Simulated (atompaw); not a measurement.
**PBE PAW (atompaw) dataset for dysprosium, scalar-relativistic all-electron reference.**

Input for atompaw 4.2.0.5:

```
Dy 66
GGA-PBE scalarrelativistic loggrid 2001 logderivrange -6 5 276
6 6 5 4 0 0
6 1 0
5 2 0.5
4 3 9.5
0 0 0
c
c
c
c
v
v
c
c
c
v
v
c
c
v
v
3
3.00 2.40 2.75 1.70
n
n
y
1.4
n
y
2
n
custom polynom2 7 10 vanderbiltortho sinc
4 0 ultrasoft
1.55
2.60
1.60
2.60
3.00
3.00
0.90
0.90
PWSCFOUT
UPFDX 0.0125d0 UPFXMIN -7.d0 UPFZMESH 66.d0
END
```

Command:

```bash
atompaw < Dy.input > Dy.log
```

The program printed (summary file):

```
Completed calculations for Dy (AE)

 Exchange-correlation type: GGA, Perdew-Burke-Ernzerhof

 Radial integration grid is logarithmic
 r0 =   1.0276580E-04 h =   6.7825429E-03   n =      2001 rmax =   8.0000000E+01

 Scalar relativistic calculation

 AEatom converged in  80 iterations
   nz     =  66.00
   delta  =       5.782484484006E-14

 All Electron Orbital energies:
  n  l      occupancy      energy
  1  0      2.0000000E+00 -3.9443793E+03
  2  0      2.0000000E+00 -6.5703595E+02
  3  0      2.0000000E+00 -1.4646869E+02
  4  0      2.0000000E+00 -2.9179932E+01
  5  0      2.0000000E+00 -3.7417628E+00
  6  0      2.0000000E+00 -2.9749671E-01
  2  1      6.0000000E+00 -5.8295554E+02
  3  1      6.0000000E+00 -1.2373159E+02
  4  1      6.0000000E+00 -2.1692033E+01
  5  1      6.0000000E+00 -1.9829199E+00
  6  1      0.0000000E+00 -9.3593943E-02
  3  2      1.0000000E+01 -9.4513028E+01
  4  2      1.0000000E+01 -1.1498416E+01
  5  2      5.0000000E-01 -1.2946062E-01
  4  3      9.5000000E+00 -4.4569395E-01

 Total energy
   Total                    :   -24314.39492956784306

 ---
 Completed calculations for Dy (SC)

 Exchange-correlation type: GGA, Perdew-Burke-Ernzerhof

 Radial integration grid is logarithmic
 r0 =   1.0276580E-04 h =   6.7825429E-03   n =      2001 rmax =   8.0000000E+01

 Scalar relativistic calculation

 SCatom converged in   5 iterations
   nz     =  66.00
   delta  =       1.980831190219E-15

 Valence Electron Orbital energies:
  n  l      occupancy      energy
   5  0      2.0000000E+00 -3.7417628E+00
   6  0      2.0000000E+00 -2.9749671E-01
   5  1      6.0000000E+00 -1.9829199E+00
   6  1      0.0000000E+00 -9.3593943E-02
   5  2      5.0000000E-01 -1.2946062E-01
   4  3      9.5000000E+00 -4.4569395E-01

 Total energy
   Total                    :   -24314.39492959359632
   Valence                  :     -776.86007567808065

 PAW parameters:
       lmax =            3
         rc =    3.0018924647753131
        irc =         1517
   rc_shape =    2.4161931902162501
    rc_vloc =    2.7672373984851046
    rc_core =    1.7096111944971264
   Vloc: Non norm-conserving form with l= 4;e=   0.0000E+00
   Projector type: improved polynomial pseudization + Vanderbilt ortho.
   Sinc^2 compensation charge shape zeroed at   2.4162E+00

 Number of basis functions     8
 No.   n  nodes  l      Energy         Cp coeff         Occ
  1    5    4    0   -0.3741763E+01 -0.8824063E+00  0.2000000E+01
  2    6    5    0   -0.2974967E+00  0.7166375E+01  0.2000000E+01
  3    5    3    1   -0.1982920E+01 -0.7500294E+00  0.6000000E+01
  4    6    4    1   -0.9359394E-01  0.3864457E+02  0.0000000E+00
  5    5    2    2   -0.1294606E+00  0.4003250E+01  0.5000000E+00
  6  999    3    2    0.1400000E+01 -0.1766993E+01  0.0000000E+00
  7    4    0    3   -0.4456940E+00 -0.5568532E+00  0.9500000E+01
  8  999    1    3    0.2000000E+01 -0.2011209E+01  0.0000000E+00

 Eigenvalues of overlap operator (in the basis of projectors):
    1        2.90404509E-01
    2        3.77603425E-01
    3        4.00405399E-01
    4        3.43653337E+00
    5        1.87181157E+01
    6        5.92067708E+01
    7        6.19496182E+02
    8        2.49585298E+03

 Orbital leakage outside PAW augmentation regions
   orb  is_core?  %out_of_sphere
   1 0    T           0.00
   2 0    T           0.00
   3 0    T           0.00
   4 0    T           0.00
   5 0    F           0.22
   6 0    F          74.87
   2 1    T           0.00
   3 1    T           0.00
   4 1    T           0.00
   5 1    F           1.61
   6 1    F          93.46
   3 2    T           0.00
   4 2    T           0.00
   5 2    F          43.31
   4 3    F           0.54

 Summary of PAW energies
   Total valence energy     :   -776.86019710583014
   Smooth energy            :   4018.19038208022766
   One center               :  -4795.05057918605780
   Smooth kinetic           :   4208.18587243642651
   Vloc energy              :   -196.04101424372550
   Smooth exch-corr         :    -63.55472063326680
   One-center xc            :   -462.07507477483614

  Detected negative values for pseudo core + nhat
    which may cause trouble
  Please try reducing rc_core and or adjusting compensation charge shape
```

The run took about 66 s on one core of a shared server CPU.
